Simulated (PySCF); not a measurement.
## How the electrostatic solvation energy scales with the dielectric constant

System: H6Ge2Mg, singlet, at a GFN2-xTB geometry (such geometries of metal compounds can be far from the true shape). Level: HF/6-31G in PySCF. Sums are taken with unrounded values, so a last digit can differ.

IEF-PCM at a fixed geometry gives E(solvent) - E(gas) = -18.04 kcal/mol in methanol (ε = 32.613). Other solvents: chloroform (ε = 4.7113), n-hexane (ε = 1.8819).

Problem. Estimate the other solvents by scaling with f(ε) = (ε - 1)/(2ε + 1) (Onsager, for a dipole).

Solution. f = 0.4774 for methanol; each estimate is -18.04 × f(ε)/0.4774.
| solvent | f(ε) | estimate (kcal/mol) | IEF-PCM run (kcal/mol) |
|---|---|---|---|
| chloroform | 0.3561 | -13.45 | -12.47 |
| n-hexane | 0.1851 | -6.99 | -5.88 |
The scaling leaves out higher multipoles, the cavity's shape and the solute's polarisation. Cavity and dispersion terms are in neither column.
